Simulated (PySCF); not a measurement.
These compounds are isomers of formula C5H9NOSi.

A. SMILES Cc1ccoc1N[SiH3]
B. `C/C=C(/C#N)O[SiH2]C`
C. SMILES O=C1CC=C([SiH3])CN1

Spectrum 1. 1H NMR (300 MHz, computed): δ 7.02 (m, 1H), 6.44 (m, 1H), 4.86 (s, 3H), 2.96 (br s, 1H), 2.02 (s, 3H). 13C{1H} NMR (computed): δ 157.5 (C), 136.0 (CH), 120.9 (CH), 95.3 (C), 11.0 (CH3).

Spectrum 2. 1H NMR (300 MHz, computed): δ 6.85 (t, 1H), 4.73 (br, 1H), 4.22 (s, 3H), 4.03 (m, 2H), 2.93 (m, 2H). 13C{1H} NMR (computed): δ 169.5 (C), 150.8 (CH), 137.2 (C), 48.3 (CH2), 40.4 (CH2).

Spectrum 3. 1H NMR (300 MHz, computed): δ 6.01 (q, 1H), 5.22 (q, 2H), 2.00 (d, 3H), 0.38 (t, 3H). 13C{1H} NMR (computed): δ 135.0 (CH), 131.4 (C), 120.5 (C), 14.5 (CH3), -3.2 (CH3).

PySCF 2.14.0 with density-fitted response routines calculation with GIAO PBE0/pcSseg-1 shieldings and GFN2-xTB geometry; isolated molecule, averaged over atoms made equivalent by symmetry, fast rotation or ring inversion, one computed conformer, non-relativistic Hamiltonian.

Shifts are taken against calculated references (same method and geometry level): 1H, 13C against TMS. Where no couplings were computed, multiplicities follow the n + 1 count of equivalent neighbours, and m marks all less simple cases (inequivalent or close neighbours, rings, F or P nearby). Acid and N–H amide carbonyl carbons lie up to 10 ppm further downfield in solution (hydrogen bonding). Shifts are as computed. Against solution values, carbons near 30 ppm lie about +3 ppm off and those near 130 ppm about +5 ppm. Of 1309 compounds with measured shifts, 239 miss one by over three times the rms of a fit or turn the order of signals round; such compounds aren't used in these exercises. OH and NH positions are gas-phase values without hydrogen bonding to other molecules.

Question: Which spectrum belongs to which compound?

Answer: 1–A, 2–C, 3–B.

- Spectrum 1 (A): 5 13C signals; δC 157.5 is an aromatic carbon bearing nitrogen; δC 11.0 is a methyl carbon on an aromatic ring.
- Spectrum 2 (C): 5 13C signals; δC 169.5 is an amide carbonyl carbon; δC 150.8 is an alkene CH.
- Spectrum 3 (B): 5 13C signals; δC 131.4 is an alkene carbon bearing oxygen; δC 120.5 is a nitrile carbon.

Time and hardware: 3 timed runs behind this (PBE0/pcSseg-1 NMR shielding; inputs of 17 atoms) took 38 to 55 s of wall time each, on one thread of Arm Neoverse N1 or Arm Neoverse V1. The hosts were shared, so the times are rough.
